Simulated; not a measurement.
Values are calculated unless marked as measured or tabulated.
Coulomb parameter of the 3d shell of the iron ion Fe+ in the model configuration [Ar] 3d4 4s1 4p2, as a second difference U = [E(n + 0.5) + E(n - 0.5) - 2 E(n)] / (0.5)^2 with all orbitals relaxed. "Bare": the charge of the atom changes with n. "Screened": the 4p shell takes up the change at fixed total charge, which measures U(3d,3d) + U(4p,4p) - 2 U(3d,4p). Code: a radial shooting solver on a logarithmic mesh with Libxc functionals. Model: Dirac Kohn-Sham, PBE, spin-unpolarised, spherical densities, finite nucleus; open shells are shared between the two j in proportion to 2j + 1; Fermi nuclear charge, rms radius 3.7377 fm. Estimate both.

Answer. U(bare) = 16.768 eV, U(screened by 4p) = 6.390 eV, against the Slater integral F0(3d,3d) = 26.251 eV with frozen orbitals.

Timing: 5 timed runs behind this took 0.12 to 0.14 s of wall time each (median 0.13 s), on one thread (processor not recorded).
